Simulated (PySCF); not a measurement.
Family: (BN)n rings. Isolated molecules, 0 K electronic values unless said otherwise. Each species was relaxed from one start; no search for lower structures was made at this level. Multiplicities of some members were assumed.

The numbers are results of PBE0-D3(BJ)/def2-SVP // CAM-B3LYP-D3(BJ)/def2-SVP (PySCF), not measurements. Delta-SCF ions had no search for a lower state. 

```tsv
species	vertical ionisation energy (Delta-SCF) (eV)	S1 oscillator strength
cyclo-B5N5	10.26	–
cyclo-B6N6	9.41	0.000
cyclo-B8N8	9.09	…
cyclo-B9N9	9.26	0.000
cyclo-B10N10	…	0.000
cyclo-B11N11	…	0.000
cyclo-B12N12	8.68	0.000
```

**Question.** Complete the blanks.

**Answer.** 
- cyclo-B8N8, S1 oscillator strength: 0.000
- cyclo-B10N10, vertical ionisation energy (Delta-SCF) (eV): 8.86
- cyclo-B11N11, vertical ionisation energy (Delta-SCF) (eV): 8.99
